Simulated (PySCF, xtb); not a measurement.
cyclobutene (C4H6), SMILES C1CC=C1.

Harmonic wavenumbers (cm⁻¹) from xtb with GFN2-xTB at its own minimum, in rising order: 318, 696, 820, 865, 868, 964, 986, 1004, 1033, 1063, 1128, 1171, 1198, 1209, 1267, 1451, 1466, 1661, 2978, 2997, 3001, 3003, 3109, 3128.

Task: What does B3LYP-D3(BJ)/def2-SVP in PySCF give at its own minimum? (Estimate from the structure and the level; the computed values follow.)

Result: 324, 646, 864, 866, 898, 902, 948, 996, 1035, 1089, 1134, 1161, 1213, 1231, 1322, 1440, 1463, 1651, 3033, 3038, 3081, 3091, 3172, 3203. Paired by order, the mean absolute difference is 33 cm⁻¹ and the zero-point energies are 53.4 and 54.0 kcal/mol.
